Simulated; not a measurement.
A set of 12 reactions (substitution), with CCSD(T)/CBS values in kJ/mol:

```tsv
reaction	ΔE
`CCB(C)O` + `CB(N)O` → `CNB(C)O` + `CB(C)O`	33.4
`C=[C](Cl)[AlH][SiH3]` + H–F → `C=C(F)Cl` + `[AlH2][SiH3]`	105.8
`[AlH2][CH]1O[SiH2]1` + H–F → `FC1O[SiH2]1` + `[AlH3]`	83.1
`C=C[Si](O)(O)S` + `C=CCN[SiH3]` → `C=CCN([SiH3])C=C` + `O[SiH](O)S`	39.6
`B[SiH2]OCC` + `NCS` → `CCNCS` + `B[SiH2]O`	-25.0
`F[CH2][SnH2][F]` + `NC[SiH3]` → `FCNC[SiH3]` + `[F][SnH3]`	-12.4
`CC1(C)CCCCC1` + `O[SiH3]` → `CO[SiH3]` + `CC1CCCCC1`	61.5
`C=N[CH2][GeH3]` + CH₃NH₂ → `CN[CH2][GeH3]` + `C=N`	15.5
`B/C=C(\C)O` + `CCBS` → `CCBSC` + `B/C=C/O`	18.9
`CC#COC=S` + `O=CO` → `O=COC=S` + `CC#CO`	15.8
`O[SiH](O)C[SiH](F)F` + H–F → `O[SiH](O)CF` + `F[SiH2]F`	149.6
`CC(C)(C)OC=O` + `[OH][Ga]([Cl])[Cl]` → `CC(C)(C)[O][Ga]([Cl])[Cl]` + `O=CO`	2.6
```

Gas-phase electronic energies from the program, PBE0-D4/def2-TZVP geometries. CBS: MP2 limit from def2 TZ/QZ plus the TZ coupled-cluster correction, frozen cores. This one scheme is used for every species. Double bonds are as drawn, so ΔE can hold a change between cis and trans. Functionals use def2-TZVPP. B3LYP here is the variant with VWN-RPA as its local correlation; programs differ in this. Elements past krypton have def2 core potentials. For Ga, Ge, Sn outer-core shells are correlated without core-valence functions, which leaves a few kJ/mol of doubt a bond. Scalar relativity is left out up to krypton. One conformer a species, not always the lowest.

**Question.** Give the mean, mean absolute and largest difference (level minus CCSD(T)/CBS, kJ/mol) for: PBE-D4, r2SCAN-D4, PBE0-D4, ωB97M-V, B2PLYP, PBE, r2SCAN, B3LYP, MP2/def2-TZVPP, CCSD/def2-TZVPP, HF/def2-QZVPP, HF/CBS(def2), MP2/CBS(def2), CCSD/CBS(def2). (An estimate is asked.)

**Answer.** The calculation gave: 
```csv
level,mean,mean absolute,largest
PBE-D4,-5.3,7.5,-22.1
r2SCAN-D4,-4.4,6.7,-23.3
PBE0-D4,-4.1,5.4,-17.5
ωB97M-V,-4.3,4.8,-19.1
B2PLYP,-5.0,6.9,-17.5
PBE,-6.8,9.4,-28.7
r2SCAN,-4.8,7.4,-25.3
B3LYP,-8.3,11.3,-30.3
MP2/def2-TZVPP,1.2,4.0,7.3
CCSD/def2-TZVPP,-3.3,4.0,-10.4
HF/def2-QZVPP,-10.8,14.7,-39.5
HF/CBS(def2),-10.8,14.7,-39.6
MP2/CBS(def2),3.7,5.2,11.8
CCSD/CBS(def2),-0.8,1.7,-4.0
```

The largest T1 diagnostic in the set is 0.018, for `O=COC=S` (customary mark 0.02).

CCSD(T)/CBS is a level of theory with its own doubt, and the functionals carry their triple-zeta basis error, so these figures describe this set and don't rank the functionals.

Wall-clock times of runs on species here (2 to 24 atoms): PBE-D4/def2-TZVPP single point (45 runs), 0.2 to 18 s each on 2 to 5 threads, plus one NVIDIA H100 GPU for 7 of the runs; B97M-V/def2-TZVPP single point (32 runs), 0.45 to 19 s each on 2 to 5 threads, plus one NVIDIA H100 GPU for 4 of the runs; MP2/def2-QZVPP single point (36 runs), 3.2 to 49 s each on 2 to 5 threads, plus one NVIDIA H100 GPU for 7 of the runs; PBE0-D4/def2-TZVP vibrational analysis (28 runs), 1.2 s to 6.8 min each on 2 to 4 threads. They ran on various AMD EPYC, Arm Neoverse and Intel Xeon processors (where recorded). Some hosts and some GPUs were shared with other jobs. The program was a development build.
